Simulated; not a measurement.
V4+, configuration [Ar] 3d1.

All-electron calculation, scalar-relativistic Kohn-Sham, PBEsol, spin-polarised, spherical densities, point nucleus; open shells are filled with parallel spins first. Program: a radial shooting solver on a logarithmic mesh with Libxc functionals.

Energy parts (hartree):
total: -944.44533
kinetic: 953.22066
electron-nucleus: -2210.58731
Hartree: 355.50307
exchange-correlation: -42.58175

Orbitals (lengths in bohr, moments of r in powers of bohr; r(90%) holds 90 % of the orbital's charge):
orbital  occ.  eigenvalue (hartree)  <1/r>       <r^4>  r(90%)
1s up       1             -198.9609  22.82  0.00009099   0.119
1s down     1             -198.9611  22.82  0.00009099   0.119
2s up       1             -24.22160  4.793     0.02224   0.479
2s down     1             -24.20304  4.796     0.02217   0.479
2p up       3             -20.57382  4.696     0.01764   0.451
2p down     3             -20.55953  4.699     0.01757   0.450
3s up       1              -4.54335  1.529       1.500    1.37
3s down     1              -4.49616  1.526       1.508    1.37
3p up       3              -3.55953  1.414       1.983    1.47
3p down     3              -3.51306  1.411       2.001    1.47
3d up       1              -2.04772  1.168       3.943    1.75
3d down     0              -2.00213  1.163       4.056    1.76

The highest occupied level is 3d up at -55.721 eV. Summed over all electrons, <r^2> = 10.72 bohr^2, which gives a Langevin (diamagnetic) susceptibility term of -8.49 x 10^-6 cm^3/mol.

The run behind this took 0.1 s (wall time) on one thread (processor not recorded).
